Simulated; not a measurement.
`[SiH3][CH2][InH2]` + `CCO` → `CC[O][InH2]` + `C[SiH3]` at 700 K and 1 bar (ligand exchange at the In–C bond).

Gas-phase electronic energies from the program, PBE0-D4/def2-TZVP geometries. CBS: MP2 limit from def2 TZ/QZ plus the TZ coupled-cluster correction, frozen cores. This one scheme is used for every species. Elements past krypton have def2 core potentials. For In outer-core shells are correlated without core-valence functions, which leaves a few kJ/mol of doubt a bond. One conformer a species, not always the lowest.

```csv
species,CCSD(T)/CBS energy (Eh),H − E (kJ/mol),S (J/(mol·K))
`[SiH3][CH2][InH2]`,-521.12346,240.3,466.1
`CCO`,-154.88256,262.0,346.5
`CC[O][InH2]`,-345.28422,289.5,465.1
`C[SiH3]`,-330.73916,210.8,332.0
```

H − E and S are ideal-gas, rigid-rotor, harmonic terms from PBE0-D4/def2-TZVP, for one conformer and one mirror image of each species. 1 Eh = 2625.50 kJ/mol, R = 8.31446 J/(mol·K).

**Question.** By hand: ΔE, ΔH, ΔS and ΔG.

**Answer.** ΔE = (-345.28422) + (-330.73916) − (-521.12346) − (-154.88256) = -0.01736 Eh = -45.6 kJ/mol. Δ(H − E) = 289.5 + 210.8 − 240.3 − 262.0 = -2.0, so ΔH = -47.6 kJ/mol. ΔS = 465.1 + 332.0 − 466.1 − 346.5 = -15.5 J/(mol·K). ΔG = -47.6 − 700 × (-15.5)/1000 = -36.8 kJ/mol.

**Question.** By hand: the equilibrium constant, and the temperature at which ΔG would vanish if ΔH and ΔS stayed fixed.

**Answer.** log₁₀ K = −ΔG/(RT ln 10) = 2.7. ΔG = 0 at ΔH/ΔS = 3071 K, far beyond where these terms or the molecules hold.

ΔH outweighs TΔS. A doubt of 5 kJ/mol in ΔE shifts log₁₀ K by 0.4 here. Other conformers and mirror images would add mixing entropy, several J/(mol·K) or more a flexible species. Modes under 60 cm⁻¹, often nearly free rotors, make the harmonic entropy too high. These are equilibria of isolated gas molecules and say nothing of rates. Largest T1 diagnostic: 0.016 (customary marks: 0.02 for closed shells, 0.045 for open ones).

Wall times of runs on species here (8 to 11 atoms): PBE0-D4/def2-TZVP relaxation (4 runs), 2.9 to 96 s each; PBE0-D4/def2-TZVP vibrational analysis (4 runs), 18 s to 5.3 min each. They ran on 2 to 4 threads of Arm Neoverse V1 or Arm Neoverse V2 (where recorded). Some hosts were shared, so the times are rough. The program was a development build.
